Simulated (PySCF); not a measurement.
**Computed structure and properties of [Sm(CN)3]−**

System: [Sm(CN)3]− (singlet in the valence; each metal's 4f electrons, 6 of them, lie in its core potential, out of spins and levels); start: template (D3h). Method: PySCF 2.14.0, RKS PBE0, Sm lcecp-0-SVP with ECP52, C def2-SVP, N def2-SVP; non-relativistic Hamiltonian with scalar-relativistic core potentials where named; density fitting; no spin-orbit coupling.

Input of the relaxation:

```python
mol = gto.M(atom='''
Sm     0.00000     0.00000     0.00000
C      2.63860    -0.00000    -0.00000
N      3.80863    -0.00000    -0.00000
C     -1.31930     2.28510     0.00000
N     -1.90431     3.29837     0.00000
C     -1.31930    -2.28510    -0.00000
N     -1.90432    -3.29837    -0.00000''',
    basis={'Sm': 'lcecp-0-SVP', 'C': 'def2-SVP', 'N': 'def2-SVP'},
    ecp={'Sm': 'lcecp-0-SVP'},
    charge=-1, spin=0)
mf = dft.RKS(mol, xc='PBE0')
mf.grids.atom_grid = (50, 194)  # f atoms: unpruned, at least (60, 302)
mf = mf.density_fit()  # fitting sets: Sm AutoAux, C def2-universal-JKFIT, N def2-universal-JKFIT
mf.conv_tol = 1e-08; mf.max_cycle = 55
mf.kernel(dm0)  # dm0: converged density of the start geometry
# quasi-Newton relaxation in Cartesian coordinates to a largest gradient under 0.00045 Eh/bohr, steps kept in the point group
```

Run from Python with OMP_NUM_THREADS=2; the lines above give its settings. Where DIIS fails, smearing, a level shift and second-order steps follow.
It took 26 s on 2 threads of Arm Neoverse N1, with other jobs on the host, from the converged density of the start.

Course of the relaxation:

| step | energy above end (eV) | largest force component within the symmetry (eV/Å) |
| --- | --- | --- |
| 0 | 0.0003 | 0.097 |
| 1 | 0.0002 | 0.085 |
| 2 | 0.0000 | 0.019 |
| 3 | 0.0000 | 0.005 |

Relaxed geometry (D3h):

```xyz
7

Sm    0.0000    0.0000    0.0000
C     2.6436    0.0000    0.0000
N     3.8131    0.0000    0.0000
C    -1.3218    2.2894    0.0000
N    -1.9065    3.3022    0.0000
C    -1.3218   -2.2894    0.0000
N    -1.9065   -3.3022    0.0000
```

```tsv
contact	Å
Sm1–C2 (CN)	2.644
Sm1–C4 (CN)	2.644
Sm1–C6 (CN)	2.644
```

On the finer grid (75, 302):

The HOMO is not given (4f levels lie in the core), the LUMO is not given (4f levels lie in the core) and the dipole about the centre of mass is 0.00 D. The set of Mulliken populations of Sm1 outside the core potential is s 2.25, p 6.27, d 0.64, f 0.02 and the D3(BJ) dispersion energy (not in the energies) is -0.144 eV.

| atom | Mulliken (e) | Löwdin (e) | spin (e) |
| --- | --- | --- | --- |
| Sm1 | 0.82 | 0.46 | 0.00 |
| C2 | -0.34 | -0.32 | 0.00 |
| N3 | -0.27 | -0.17 | 0.00 |
| C4 | -0.34 | -0.32 | 0.00 |
| N5 | -0.27 | -0.17 | 0.00 |
| C6 | -0.34 | -0.32 | 0.00 |
| N7 | -0.27 | -0.17 | 0.00 |

The 4f levels lie in the core potential and are missing. Their spin isn't counted.

On the grid (50, 194), as all that follows. Harmonic modes: a minimum within the noise of the softest modes; lowest 36 cm⁻¹ (negative: unstable), highest 2258 cm⁻¹, zero-point energy 0.523 eV.

Taking off one CN (charge -1, singlet; the rest: singlet) in vacuum, both parts rigid, costs 3.58 eV; the small basis without counterpoise inflates it.

Rigid scan of CN along the line from its metal:

distance to C2 (Å), energy (eV) and a bar:
```
     2.34      0.347 ######
     2.44      0.136 ###
     2.54      0.030 #
     2.64      0.000 
     2.74      0.024 
     2.84      0.086 ##
     3.04      0.279 #####
     3.34      0.637 ############
     3.74      1.111 #####################
     4.24      1.609 ##############################
```

One start shape was tried, so this needn't be the lowest isomer.

An lcecp potential fixes the number of 4f electrons, so in runs with it no electron can move into or out of that shell.
